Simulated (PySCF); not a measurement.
Ground-state electric properties of a mixed set of molecules.

All values: CAM-B3LYP/def2-SVPD (PySCF) at GFN2-xTB geometries, gas phase, one conformer each. Core orbitals are frozen in the response; Δα² is half the sum of the squared differences of the principal polarisabilities.

Task: Rank by HOMO–LUMO gap, lowest first.
A. `C=N[C@H]1[SiH2][C@@H](C#N)[SiH2]1`
B. `CN[SiH2]C#C[SiH2]C#N`
C. `CCC[C@@H](F)[SiH2]O`
D. `C=N[SiH2][SiH2]/C=C\C#N`
E. `C=C1C[SiH2]N[Si@@H]1C#N`

Result: D (7.55 eV), B (8.44 eV), A (9.01 eV), E (9.15 eV), C (10.19 eV).

Task: Rank by mean static polarisability, highest first.
A. `C=C1C[SiH2]N[Si@@H]1C#N`
B. `CCC[C@@H](F)[SiH2]O`
C. `C=N[C@H]1[SiH2][C@@H](C#N)[SiH2]1`

Result: C (16.29 Å³), A (15.28 Å³), B (11.75 Å³).

Task: Rank by polarisability anisotropy Δα, lowest first.
A. `[CH3:1][CH2:2][CH2:3][C@@H:4]([F:5])[SiH2:6][OH:7]` with C1–C2–C3–C4 180°, C2–C3–C4–F5 64°, C3–C4–Si6–O7 -65°, C4–Si6–O7–H -45°
B. `[CH3:1][NH:2][SiH2:3][C:4]#[C:5][SiH2:6][C:7]#[N:8]` with C1–N2–Si3–C4 176°
C. `[CH2:1]=[N:2][C@H:3]1[SiH2:4][C@@H:5]([C:6]#[N:7])[SiH2:8]1` with C1–N2–C3–Si4 129°, N2–C3–Si4–C5 128°, C3–Si4–C5–C6 -132°, Si4–C5–Si8–C3 12°, N2–C3–Si8–C5 -128°
D. `[CH2:1]=[C:2]1[CH2:3][SiH2:4][NH:5][Si@@H:6]1[C:7]#[N:8]` with C1–C2–C3–Si4 147°, C2–C3–Si4–N5 25°, C3–Si4–N5–Si6 -13°, Si4–N5–Si6–C7 115°
E. `[CH2:1]=[N:2][SiH2:3][SiH2:4]/[CH:5]=[CH:6]\[C:7]#[N:8]` with C1–N2–Si3–Si4 109°, N2–Si3–Si4–C5 -3°, Si3–Si4–C5–C6 -63°

Result: A (3.08 Å³), D (3.75 Å³), E (4.43 Å³), C (6.43 Å³), B (7.97 Å³).

All values together:

```tsv
SMILES	formula	μ (D)	HOMO (eV)	LUMO (eV)	α (Å³)	Δα (Å³)	electrons	α per electron (Å³)
CCC[C@@H](F)[SiH2]O	C4H11FOSi	1.12	-9.36	0.83	11.75	3.08	66	0.178
C=C1C[SiH2]N[Si@@H]1C#N	C4H8N2Si2	3.97	-9.04	0.11	15.28	3.75	74	0.206
C=N[C@H]1[SiH2][C@@H](C#N)[SiH2]1	C4H8N2Si2	5.87	-8.90	0.11	16.29	6.43	74	0.220
C=N[SiH2][SiH2]/C=C\C#N	C4H8N2Si2	2.40	-8.45	-0.90	16.36	4.43	74	0.221
CN[SiH2]C#C[SiH2]C#N	C4H8N2Si2	3.81	-8.47	-0.03	16.32	7.97	74	0.221
```

Conformers: `[CH3:1][CH2:2][CH2:3][C@@H:4]([F:5])[SiH2:6][OH:7]` with C1–C2–C3–C4 180°, C2–C3–C4–F5 64°, C3–C4–Si6–O7 -65°, C4–Si6–O7–H -45°; `[CH2:1]=[C:2]1[CH2:3][SiH2:4][NH:5][Si@@H:6]1[C:7]#[N:8]` with C1–C2–C3–Si4 147°, C2–C3–Si4–N5 25°, C3–Si4–N5–Si6 -13°, Si4–N5–Si6–C7 115°; `[CH2:1]=[N:2][C@H:3]1[SiH2:4][C@@H:5]([C:6]#[N:7])[SiH2:8]1` with C1–N2–C3–Si4 129°, N2–C3–Si4–C5 128°, C3–Si4–C5–C6 -132°, Si4–C5–Si8–C3 12°, N2–C3–Si8–C5 -128°; `[CH2:1]=[N:2][SiH2:3][SiH2:4]/[CH:5]=[CH:6]\[C:7]#[N:8]` with C1–N2–Si3–Si4 109°, N2–Si3–Si4–C5 -3°, Si3–Si4–C5–C6 -63°; `[CH3:1][NH:2][SiH2:3][C:4]#[C:5][SiH2:6][C:7]#[N:8]` with C1–N2–Si3–C4 176°.

Run times: 5 timed runs behind this (TDDFT CAM-B3LYP/def2-SVPD; inputs of 16 to 18 atoms) needed 76 s to 1.9 min of wall time each (median 1.8 min), on one thread of Arm Neoverse N1 or Arm Neoverse V1. The hosts were shared with other jobs, which can slow a run.
